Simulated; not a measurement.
Reactions of C2H8GeOS (`C[O][GeH]([CH3])[SH]`).

Computed with an electronic-structure code on PBE0-D4/def2-TZVP structures; ΔE is electronic, products minus reactants. CCSD(T)/CBS is the MP2 limit (def2-TZVPP, def2-QZVPP) plus CCSD(T) − MP2 in def2-TZVPP, frozen cores. This one scheme is used for every species. Elements past krypton have def2 core potentials. For Bi, Ge, K outer-core shells are correlated without core-valence functions, which leaves a few kJ/mol of doubt a bond. Scalar relativity is left out up to krypton. One conformer a species, not always the lowest.

**Question.** Order these by ΔE at CCSD(T)/CBS, lowest first. (Estimate.)
A. `C[O][GeH]([CH3])[SH]` + `[CH3][Bi]([F])[Cl]` → `C[O][GeH]([SH])[Cl]` + `[CH3][Bi]([CH3])[F]`
B. `C[O][GeH]([CH3])[SH]` + `FB(S)O[SiH3]` → `[CH3][GeH]([F])[SH]` + `COB(S)O[SiH3]`
C. `C[O][GeH]([CH3])[SH]` + `FB[SiH2][SiH3]` → `C[O][GeH]([CH3])[SiH3]` + `FB[SiH2]S`
D. `C[O][GeH]([CH3])[SH]` + `N[SiH2]F` → `C[O][Ge]([CH3])([F])[SH]` + `N[SiH3]`
E. `C[O][GeH]([CH3])[SH]` + `OB([SiH3])Cl` → `[CH3][GeH]([SiH3])[SH]` + `COB(O)Cl`
F. `C[O][GeH]([CH3])[SH]` + `[KH]` → `C[O][GeH2][CH3]` + `[SH][K]`
G. `C[O][GeH]([CH3])[SH]` + `NC(N)O` → `[CH3][GeH]([NH2])[SH]` + `COC(N)O`
H. `C[O][GeH]([CH3])[SH]` + `Cc1cccnc1` → `Cc1cccnc1C` + `C[O][GeH2][SH]`

**Answer.** F (-129.9 kJ/mol), E (-118.9 kJ/mol), B (-19.2 kJ/mol), C (+1.4 kJ/mol), G (+12.6 kJ/mol), H (+25.1 kJ/mol), A (+34.9 kJ/mol), D (+79.2 kJ/mol).

Largest T1 diagnostic: 0.017, for `[KH]`.

Wall times of runs on species here (2 to 17 atoms): PBE0-D4/def2-TZVPP single point (25 runs), 0.6 to 16 s each on 2 to 4 threads, plus one NVIDIA H100 GPU for 5 of the runs; PBE0-D4/def2-TZVP vibrational analysis (15 runs), 9.5 s to 4.6 min each on 2 to 4 threads, plus one NVIDIA H100 GPU for 2 of the runs. They ran on various AMD EPYC, Arm Neoverse and Intel Xeon processors (where recorded). Some hosts and some GPUs were shared with other jobs. The program was a development build.
